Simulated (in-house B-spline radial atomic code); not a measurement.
## Ionising Fm8+ with different functionals

Computed with an all-electron radial atomic-structure program (B-spline basis): scalar-relativistic (spin-free X2C) Hamiltonian, Fermi nucleus of rms radius 5.88517 fm, spin-polarised at highest spin, spherical fractional occupations for the functionals, and exact exchange of hybrids averaged over the configuration. The ionisation energy is the difference of two self-consistent energies, [Rn] 5f6 → [Rn] 5f5, without Breit or QED terms; ε is the level of the shell that loses the electron (its least bound occupied spin orbital). There is no spin-orbit coupling in this Hamiltonian.

```tsv
method	rung	ΔSCF (eV)	-ε(5f) (eV)
PBE0	global hybrid	142.18	134.65
B3LYP	global hybrid	141.99	133.81
TPSSh	global hybrid	142.16	132.70
BHandHLYP	global hybrid	141.83	137.53
r2SCAN0	global hybrid	142.67	135.20
B97-1	global hybrid	142.05	133.99
HSE06	range-separated hybrid	142.15	134.20
wB97X	range-separated hybrid	141.96	136.90
CAM-B3LYP	range-separated hybrid	141.90	135.77
LC-wPBE	range-separated hybrid	142.04	136.86
```

Problem. Among the functionals, which spreads more, the ΔSCF values or the orbital energies?

Solution. The orbital energies: ΔSCF values span about 0.84 eV and the orbital energies 4.83 eV; here energy differences depend much less on the functional than eigenvalues do.

Problem. How do they compare with the NIST value?

Solution. NIST lists 136 eV ± 2.2 (tabulated theory, ground level to ground level). Errors run from +5.83 to +6.67 eV. The correlated functionals all miss on the same side by more than they spread, so the cause is common to them (spin-orbit coupling, Breit-QED terms, multiplet and fine-structure energies, or a listed next ion that isn't the cheapest removal here) and closeness doesn't rank the functionals.

Run times: 10 timed runs behind this needed 1.2 to 5.8 s of wall time each (median 1.5 s), on one thread (processor not recorded).
